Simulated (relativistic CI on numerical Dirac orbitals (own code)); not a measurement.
## What each ingredient does to the levels of Pu XCIV

Base calculation: Dirac-Coulomb-Breit CI, separate exchange-only KLI orbitals for each configuration, model QED.

Configurations in the expansion: 1s, 2s, 2p, 3s, 3p, 3d, 4s, 4p, 4d, 4f, 5s, 5p, 5d, 5f, 5g, 6s, 6p, 6d. Levels of other configurations are missing.

Variants: (1) QED terms removed; (2) non-relativistic limit. Shifts of the energy above 1s 2S_1/2, in eV, for the lowest level and the first level of each name with at least 55 % of one term (blank where a level changes its place among those of its configuration and J or its character, or is not in the variant):

```
     Level    Base  Δ(1)    Δ(2)
 1s 2S_1/2       0     0       0
2p 2P°_1/2  102593  +274  -12445
 2s 2S_1/2  102678  +230  -12529
2p 2P°_3/2  107658  +274  -17510
3p 2P°_1/2  123215  +283  -16371
 3s 2S_1/2  123240  +270  -16395
 3d 2D_3/2  124723  +286  -17878
3p 2P°_3/2  124726  +283  -17882
 3d 2D_5/2  125104  +285  -18259
4p 2P°_1/2  130204  +285  -17516
 4s 2S_1/2  130215  +280  -17526
 4d 2D_3/2  130832  +286  -18143
4p 2P°_3/2  130833  +285  -18145
4f 2F°_5/2  130994  +286  -18305
 4d 2D_5/2  130994  +286  -18306
4f 2F°_7/2  131070  +286  -18382
5p 2P°_1/2  133346  +286  -17952
 5s 2S_1/2  133351  +283  -17957
 5d 2D_3/2  133663  +286  -18269
5p 2P°_3/2  133664  +286  -18270
5f 2F°_5/2  133746  +286  -18352
 5d 2D_5/2  133746  +286  -18353
```

Timing: 3 timed runs behind this needed 0.21 to 1.4 s of wall time each, on one thread (processor not recorded).
